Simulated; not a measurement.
Starting geometry of a relaxation: [CH3]−, start shape: pyramidal, angles summing to 284°.

```xyz
4

C      0.0000     0.0000     0.4332
H      0.9243     0.0000    -0.1444
H     -0.4622     0.8005    -0.1444
H     -0.4622    -0.8005    -0.1444
```
Charge -1, spin multiplicity 1.

Q: Does this structure survive relaxation with Hartree-Fock/def2-TZVPD, restricted, and what comes out?

A: After 5 energy evaluations the energy has fallen by 5.59 kcal/mol and the intended bonds are there, in a shape that is pyramidal, angles summing to 318°. The end point (C3v): minimum.

Final geometry:
```xyz
4

C      0.0000     0.0000     0.3186
H      1.0168     0.0000    -0.1062
H     -0.5084     0.8806    -0.1062
H     -0.5084    -0.8806    -0.1062
```

Bonds are judged by distance (1.2 times the sum of covalent radii, 1.32 for bridging hydrogen, 1.5 where pieces are held stiffly; atoms across a flat four-ring of two O, N, S or halogen bridges, and doubly bridged s-block atoms, are not joined).
